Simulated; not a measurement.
Trial structure: TiCl(OH)3, start shape: square planar, trans Cl/O, O/O.

```xyz
8

Ti     0.0000    -0.2794     0.1099
O      2.1710    -0.2794     0.1099
H      2.5809    -0.2794     0.9890
O      0.0000     1.8916     0.1099
H      0.0000     2.3015    -0.7692
O     -2.1710    -0.2794     0.1099
H     -2.5809    -0.2794    -0.7692
Cl     0.0000    -2.7962     0.1099
```
Charge 0, spin multiplicity 1.

Question: Describe the outcome of relaxing it with PBE-D3(BJ)/def2-TZVP, restricted as run.

Answer: After 28 energy evaluations the energy has fallen by 130.7 kcal/mol and the intended bonds are there, in a shape that is tetrahedral. The end point (Cs): minimum.

Final geometry:
```xyz
8

Ti     0.1873    -0.0562    -0.1566
O      1.5474    -0.2472     1.0219
H      1.5320    -0.7396     1.8585
O      0.4026     1.5382    -0.9853
H     -0.2950     2.1109    -1.3431
O     -1.4103    -0.1635     0.6593
H     -2.1930    -0.7303     0.5991
Cl     0.2290    -1.7124    -1.6536
```

Another start of this set ends 0.71 kcal/mol lower at this level (tetrahedral; that end against this one: another conformation, H–O–Ti–O torsions 10/130° against 28/120/150°; C3). Bonds are judged by distance (1.2 times the sum of covalent radii, 1.32 for bridging hydrogen, 1.5 where pieces are held stiffly; atoms across a flat four-ring of two O, N, S or halogen bridges, and doubly bridged s-block atoms, are not joined).
